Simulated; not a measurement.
Ideal-gas functions of `[OH][Ge]([OH])([OH])[OH]` at 400 K and 1 bar, from a frequency run at PBE0-D4/def2-TZVP.

Molar mass 140.64 g/mol, point group S4 (symmetry number 2), electronic degeneracy 1, moments of inertia 139.185, 139.188, 158.422 u Å². Harmonic wavenumbers (cm⁻¹, unscaled): 142, 175, 213, 235, 235, 265, 279, 279, 328, 711, 744, 762, 762, 909, 932, 944, 944, 3890, 3890, 3890, 3892.

Use S(trans) = R[1.5 ln M + 2.5 ln T − 1.1517]; rotational temperatures θ = 24.2544 K / I; S(rot) = R[ln(√π/σ · √(T³/θAθBθC)) + 1.5]; for each mode x = 1.438777 ν̃/T, S = R[x/(eˣ − 1) − ln(1 − e⁻ˣ)] and H = RT x/(eˣ − 1); 1 cm⁻¹ = 0.0119627 kJ/mol; R = 8.31446 J/(mol·K).

Task: By hand: the entropy, in J/(mol·K).

Result: Translation 176.7. Rotation: θ = 0.1743, 0.1743, 0.1531 K, giving 108.5. Vibration, mode by mode: 13.99, 12.30, 10.73, 9.96, 9.96, 9.02, 8.63, 8.63, 7.41, 2.46, 2.24, 2.13, 2.13, 1.40, 1.31, 1.26, 1.26, 0.00, 0.00, 0.00, 0.00, in all 104.8. Electronic 0.0. Sum 390.0 J/(mol·K).

Task: By hand: H − E and G − E in kJ/mol, counted from the electronic energy.

Result: Zero-point energy ½ × 24421 × 0.0119627 = 146.1; thermal vibration 23.2; translation, rotation and pV give 4 RT = 13.3. H − E = 182.6 kJ/mol, and G − E = 182.6 − 400 × 390.0/1000 = 26.6 kJ/mol.

Vibration gives 27 % of the entropy, 14.0 J/(mol·K) of it from the mode under 150 cm⁻¹: soft modes count most, and the harmonic formula is weakest for them. The sum counts one conformer and one mirror image; others add a mixing term.

Wall-clock times of runs on this molecule (9 atoms): PBE0-D4/def2-TZVP relaxation, 24 s; PBE0-D4/def2-TZVP vibrational analysis, 97 s. They ran on 4 threads of Arm Neoverse V2. The hosts were shared, so the times are rough. The program was a development build.
